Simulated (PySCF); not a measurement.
F2H6Si3, SMILES [Si](F)([SiH3])([SiH3])F. Atoms are numbered in the order given.

```xyz
11

F      0.0000    -1.3061     1.3678
Si     0.0000     0.0000     0.3874
F      0.0000     1.3061     1.3678
Si     2.0072     0.0000    -0.8360
Si    -2.0072     0.0000    -0.8360
H      2.0513     1.2118    -1.7009
H      2.0513    -1.2118    -1.7009
H      3.1767     0.0000     0.0841
H     -3.1767     0.0000     0.0841
H     -2.0513     1.2118    -1.7009
H     -2.0513    -1.2118    -1.7009
```
Charge 0, spin multiplicity 1.

The structure is a stationary point at TPSSh-D3(BJ)/def2-SVP.

Level of theory: PBE/def2-TZVP in PySCF.

ESP charges are fitted to the potential on shells at 1.4 to 2.0 van der Waals radii. Atomic charges (e):

```csv
atom,Mulliken,meta-Löwdin,ESP fit,Löwdin,IAO
F1,-0.28,-0.47,-0.24,0.01,-0.51
Si2,0.65,0.99,0.54,-0.15,1.07
F3,-0.28,-0.47,-0.24,0.01,-0.51
Si4,-0.04,0.13,-0.06,0.12,0.20
Si5,-0.04,0.13,-0.06,0.12,0.20
H6,0.00,-0.05,0.00,-0.02,-0.08
H7,0.00,-0.05,0.00,-0.02,-0.08
H8,0.00,-0.04,0.02,-0.02,-0.07
H9,0.00,-0.04,0.02,-0.02,-0.07
H10,0.00,-0.05,0.00,-0.02,-0.08
H11,0.00,-0.05,0.00,-0.02,-0.08
```

Computed Mayer and Wiberg (Löwdin basis) orders of the bonds:
| bond | Mayer | Wiberg |
|---|---|---|
| F1–Si2 | 1.12 | 1.70 |
| Si2–F3 | 1.12 | 1.70 |
| Si2–Si4 | 0.91 | 1.10 |
| Si2–Si5 | 0.91 | 1.10 |
| Si4–H6 | 0.93 | 0.96 |
| Si4–H7 | 0.93 | 0.96 |
| Si4–H8 | 0.94 | 0.95 |
| Si5–H9 | 0.94 | 0.95 |
| Si5–H10 | 0.93 | 0.96 |
| Si5–H11 | 0.93 | 0.96 |
